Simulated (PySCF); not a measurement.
hydrogen isocyanide (CHN), singlet, at a GFN2-xTB geometry, with bond 3-2 at 1.8 times its length. Base run: CASSCF(6,4)/6-31G* (PySCF).

The PySCF input:
```python
from pyscf import gto, scf, mcscf
import numpy

mol = gto.Mole()
mol.atom = '''
    C    -0.000000   -0.000000   -0.733210
    N     0.000000    0.000000    0.425228
    H     0.000000    0.000000    2.220614
'''
mol.basis = '6-31g*'
mol.charge = 0
mol.spin = 0
mol.verbose = 4
mol.build()

mf = scf.RHF(mol)
mf.kernel()
mc = mcscf.CASSCF(mf, 4, 6)
mc.fix_spin_(ss=0.0)
mc.kernel()
occ = numpy.linalg.eigvalsh(mc.fcisolver.make_rdm1(mc.ci, mc.ncas, mc.nelecas))[::-1]
ss = mc.fcisolver.spin_square(mc.ci, mc.ncas, mc.nelecas)[0]
print('natural occupations', occ.round(4), ' <S^2>', round(ss, 4))
```

Each row names what was changed in the base input (with any setting that the change needs).

```csv
change,ΔE vs base (mEh),natural occupations,<S^2> of the state
base,0.000,2.00 2.00 1.85 0.15,0.00
"active space = 8 electrons, 9 orbitals",-128.4,1.94 1.94 1.93 1.79 0.24 0.08 0.07 0.01 0.00,0.00
correction = SC-NEVPT2,[?],2.00 2.00 1.85 0.15,0.00
orbitals = fixed (CASCI); correction = SC-NEVPT2,[?],2.00 2.00 1.99 0.01,0.00
state_average = 2 states,7.813,-,-
fix_spin_ = off,-0.223,2.00 2.00 1.85 0.15,0.00
conv_tol = 1e-5,-0.017,2.00 2.00 1.85 0.15,0.00
start = MP2 natural orbitals,-0.223,2.00 2.00 1.85 0.15,0.00
"active space = 2 electrons, 2 orbitals",0.193,1.85 0.15,0.00
orbitals = fixed (CASCI),[?],2.00 2.00 1.99 0.01,0.00
solver = newton,0.000,2.00 2.00 1.85 0.15,0.00
```

Problem. What belongs in the gaps?

Solution. 
- correction = SC-NEVPT2, ΔE vs base (mEh): -248.6
- orbitals = fixed (CASCI); correction = SC-NEVPT2, ΔE vs base (mEh): -239.4
- orbitals = fixed (CASCI), ΔE vs base (mEh): 44.387

Active orbitals are taken around the Fermi level unless the row says otherwise; CASSCF can end in different local minima, and two programs can end on different orbitals. State-averaged rows give the lowest state.
